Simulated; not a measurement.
`BC(=C)[NH][GeH3]` + `[AlH2][CH2][SiH3]` → `[BH2][AlH][CH2][SiH3]` + `C=C[NH][GeH3]`  (formal exchange of groups at a B–C bond)

Calculated with an electronic-structure code (gas phase, PBE0-D4/def2-TZVP geometries, no zero-point term in ΔE). CBS: MP2 limit from def2 TZ/QZ plus the TZ coupled-cluster correction, frozen cores. DFT in def2-TZVPP. B3LYP here is the variant with VWN-RPA as its local correlation; programs differ in this. For Ge outer-core shells are correlated without core-valence functions, which leaves a few kJ/mol of doubt a bond. Scalar relativity is left out up to krypton. One conformer a species, not always the lowest.

```
             level  ΔE (kJ/mol)  difference from CCSD(T)/CBS
           PBE0-D4         53.6                         -3.6
          B3LYP-D4         59.0                          1.8
           ωB97X-V         53.3                         -3.9
            B2PLYP         57.4                          0.2
               PBE         51.4                         -5.8
    MP2/def2-TZVPP         64.0                          6.8
   CCSD/def2-TZVPP         52.4                         -4.8
CCSD(T)/def2-TZVPP         56.4                         -0.8
     HF/def2-QZVPP         47.3                         -9.9
     MP2/CBS(def2)         64.7                          7.5
       CCSD(T)/CBS         57.2                            0
```

Largest T1 diagnostic among the species: 0.012.

In def2-TZVPP, CCSD(T) changes the Hartree–Fock value by +9.3 kJ/mol (the triples alone add +4.0 kJ/mol) and MP2 changes it by +16.8 kJ/mol. The D4 term adds +6.0 kJ/mol with B3LYP and +3.0 kJ/mol with PBE0; it sums over pairs of atoms, weighted by their polarisabilities, and B3LYP, whose exchange is more repulsive, gets the larger term.

CCSD(T)/CBS has its own doubt, a few kJ/mol and more with outer-core shells, so smaller differences from it don't rank the levels.

Wall times of runs on species here (10 to 13 atoms): PBE0-D4/def2-TZVPP single point (4 runs), 1.7 to 4.3 s each on 2 to 4 threads, plus one NVIDIA H100 GPU for one of the runs; PBE0-D4/def2-TZVP vibrational analysis (3 runs), 61 s to 3.5 min each on 2 to 4 threads. They ran on various AMD EPYC, Arm Neoverse and Intel Xeon processors. The hosts and some GPUs were shared, so the times are rough. The program was a development build.
